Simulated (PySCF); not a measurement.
Input for PySCF:
```python
from pyscf import gto, scf

mol = gto.M(
    atom='''
S     0.01164702   -0.00345740    0.31572720
O    -0.03156227    1.26296905   -0.30120014
O     0.00826823   -1.25605426   -0.33025426
''',
    basis='3-21g',
    charge=1,
    spin=1,
    verbose=4,
    symmetry=True,
)

mf = scf.UHF(mol)
mf.kernel()
mf.analyze()
```

Question: What does this run give for the total energy, number of basis functions, nuclear repulsion energy, <S^2>?

Answer: 
- total energy: -14797.7956 eV
- number of basis functions: 31
- nuclear repulsion energy: 109.5631 Eh
- <S^2>: 0.789

These values belong to the state on which the SCF converged, which isn't shown to be the lowest.
